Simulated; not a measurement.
Species: Md0.375+. Configuration: [Hg] 5f13 6p5.625 7s2 (fractional occupations, a model configuration).

Method: Dirac Kohn-Sham, BLYP, spin-unpolarised, spherical densities, point nucleus; open shells are shared between the two j in proportion to 2j + 1; computed with a radial shooting solver on a logarithmic mesh with Libxc functionals.

Energy parts (Ry):
total: -71718.2939
kinetic: 93780.2738
electron-nucleus: -190696.9310
Hartree: 26346.7298
exchange-correlation: -1148.3665

Orbitals (lengths in bohr, moments of r in powers of bohr; <r^-3> diverges for s and p1/2; r(max) is where P^2 peaks):
\begin{tabular}{lrrrrrrr}
orbital & occ. & eigenvalue (Ry) & <r^4> & <r^-3> & <r^2> & r(max) & small-component weight \\ \hline
1s1/2 & 2 & -10749.71 & 1.160e-07 & - & 0.0001977 & 0.006739 & 1.60e-01 \\
2s1/2 & 2 & -2082.652 & 0.00001496 & - & 0.002867 & 0.04172 & 3.84e-02 \\
2p1/2 & 2 & -2012.641 & 8.310e-06 & - & 0.001932 & 0.02889 & 3.86e-02 \\
2p3/2 & 4 & -1559.037 & 0.00001881 & 49880 & 0.003089 & 0.03909 & 3.11e-02 \\
3s1/2 & 2 & -540.7505 & 0.0005326 & - & 0.01867 & 0.1186 & 1.34e-02 \\
3p1/2 & 2 & -509.2154 & 0.0004445 & - & 0.01662 & 0.1091 & 1.33e-02 \\
3p3/2 & 4 & -402.1401 & 0.0008032 & 12900 & 0.02264 & 0.1292 & 1.11e-02 \\
3d3/2 & 4 & -354.6857 & 0.0004956 & 2318 & 0.01678 & 0.09855 & 1.10e-02 \\
3d5/2 & 6 & -334.3256 & 0.0005824 & 1678 & 0.01835 & 0.1037 & 1.05e-02 \\
4s1/2 & 2 & -144.9585 & 0.01034 & - & 0.08502 & 0.2629 & 5.02e-03 \\
4p1/2 & 2 & -130.4283 & 0.01030 & - & 0.08389 & 0.2582 & 4.91e-03 \\
4p3/2 & 4 & -101.2297 & 0.01737 & 3584 & 0.1094 & 0.2959 & 4.07e-03 \\
4d3/2 & 4 & -78.92156 & 0.01726 & 616.7 & 0.1063 & 0.2824 & 3.85e-03 \\
4d5/2 & 6 & -73.78212 & 0.01978 & 432.9 & 0.1140 & 0.2927 & 3.66e-03 \\
4f5/2 & 6 & -44.37905 & 0.01816 & 112.8 & 0.1025 & 0.2437 & 3.31e-03 \\
4f7/2 & 8 & -42.94291 & 0.01937 & 104.2 & 0.1060 & 0.2481 & 3.23e-03 \\
5s1/2 & 2 & -33.56033 & 0.1669 & - & 0.3457 & 0.5336 & 1.76e-03 \\
5p1/2 & 2 & -27.55527 & 0.1925 & - & 0.3682 & 0.5443 & 1.65e-03 \\
5p3/2 & 4 & -19.92121 & 0.3300 & 930.0 & 0.4814 & 0.6191 & 1.33e-03 \\
5d3/2 & 4 & -11.29731 & 0.5045 & 137.6 & 0.5796 & 0.6538 & 1.10e-03 \\
5d5/2 & 6 & -10.17628 & 0.5907 & 94.51 & 0.6261 & 0.6771 & 1.03e-03 \\
6s1/2 & 2 & -4.81165 & 4.134 & - & 1.688 & 1.118 & 4.23e-04 \\
6p1/2 & 1.875 & -3.03008 & 6.805 & - & 2.120 & 1.211 & 3.36e-04 \\
6p3/2 & 3.75 & -1.87442 & 15.34 & 127.6 & 3.138 & 1.436 & 2.24e-04 \\
5f5/2 & 5.57143 & -0.74957 & 4.609 & 13.18 & 1.400 & 0.7971 & 5.54e-04 \\
5f7/2 & 7.42857 & -0.59127 & 5.939 & 11.64 & 1.540 & 0.8147 & 5.21e-04 \\
7s1/2 & 2 & -0.47959 & 321.0 & - & 14.31 & 3.011 & 4.47e-05 \\
\end{tabular}

The highest occupied level is 7s1/2 at -6.525 eV. The density falls to 0.001 e/bohr^3 at r = 4.84 bohr. Summed over all electrons, <r^2> = 80.11 bohr^2, which gives a Langevin (diamagnetic) susceptibility term of -63.4 x 10^-6 cm^3/mol.

Timing: the calculation behind this took 0.3 s of wall time on one thread (processor not recorded).
